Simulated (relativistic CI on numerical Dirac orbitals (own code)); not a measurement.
## Ts114+: computed level list

Method of calculation: Dirac-Coulomb-Breit CI, KLI orbitals optimised for each configuration, a model potential for QED, unscaled Slater integrals (own radial code, finite nucleus).

Configuration list (outside the closed core 1s2): 2s, 2p, 3s, 3p, 3d, 4s, 4p, 4d, 4f, 5s, 5p, 5d, 5f, 5g, 6s, 6p, 6d. Levels of other configurations are missing.

The lowest level is 2s 2S_1/2, with 100 % of that term; Hund's rules for 2s give 2S with J = 1/2, in agreement.

| No. | Configuration | Term | J | E (Ry) | % | Next component (%) | Lifetime (s) |
| --- | --- | --- | --- | --- | --- | --- | --- |
| 1 | 2s | 2S | 1/2 | 0.00 | 100 |  |  |
| 2 | 2p | 2P° | 1/2 | 12.85 | 100 |  | 6.32e-10 |
| 3 | 2p | 2P° | 3/2 | 1122.54 | 100 |  | 5.93e-16 |
| 4 | 3s | 2S | 1/2 | 2690.04 | 100 |  | 2.67e-16 |
| 5 | 3p | 2P° | 1/2 | 2691.61 | 100 |  | 1.25e-16 |
| 6 | 3p | 2P° | 3/2 | 3023.01 | 100 |  | 5.57e-16 |
| 7 | 3d | 2D | 3/2 | 3023.03 | 100 |  | 6.87e-17 |
| 8 | 3d | 2D | 5/2 | 3088.65 | 100 |  | 8.86e-17 |
| 9 | 4s | 2S | 1/2 | 3574.40 | 100 |  | 4.39e-16 |
| 10 | 4p | 2P° | 1/2 | 3574.81 | 100 |  | 2.31e-16 |
| 11 | 4p | 2P° | 3/2 | 3711.07 | 100 |  | 8.29e-16 |
| 12 | 4d | 2D | 3/2 | 3711.13 | 100 |  | 1.55e-16 |
| 13 | 4f | 2F° | 5/2 | 3739.15 | 100 |  | 3.62e-16 |
| 14 | 4d | 2D | 5/2 | 3739.23 | 100 |  | 2.02e-16 |
| 15 | 4f | 2F° | 7/2 | 3752.03 | 100 |  | 3.96e-16 |
| 16 | 5s | 2S | 1/2 | 3961.95 | 100 |  | 7.53e-16 |
| 17 | 5p | 2P° | 1/2 | 3962.10 | 100 |  | 4.17e-16 |
| 18 | 5p | 2P° | 3/2 | 4030.20 | 100 |  | 1.32e-15 |
| 19 | 5d | 2D | 3/2 | 4030.24 | 100 |  | 2.96e-16 |
| 20 | 5f | 2F° | 5/2 | 4044.61 | 100 |  | 6.82e-16 |
| 21 | 5d | 2D | 5/2 | 4044.65 | 100 |  | 3.87e-16 |
| 22 | 5g | 2G | 7/2 | 4051.25 | 100 |  | 1.25e-15 |
| 23 | 5f | 2F° | 7/2 | 4051.26 | 100 |  | 7.49e-16 |
| 24 | 5g | 2G | 9/2 | 4055.11 | 100 |  | 1.30e-15 |
| 25 | 6s | 2S | 1/2 | 4164.10 | 100 |  | 1.23e-15 |
| 26 | 6p | 2P° | 1/2 | 4164.18 | 100 |  | 6.90e-16 |
| 27 | 6p | 2P° | 3/2 | 4202.82 | 100 |  | 2.05e-15 |
| 28 | 6d | 2D | 3/2 | 4202.84 | 100 |  | 5.05e-16 |
| 29 | 6d | 2D | 5/2 | 4211.17 | 100 |  | 6.60e-16 |

Energies count from the lowest computed level; ° marks odd parity; lifetimes are radiative, by E1, M1, E2, M2 decay to levels of this space only.

The mean weight of the leading LS term, summed over parents, in these 29 levels is 100 %, and that of the leading jj configuration (from the same eigenvectors) 100 %.

At this charge energies of transitions that change n are usually good to better than 1 %, and those within a shell (Δn = 0) to a few per cent.

Run time: the run behind this took 1.4 s on one thread (processor not recorded).
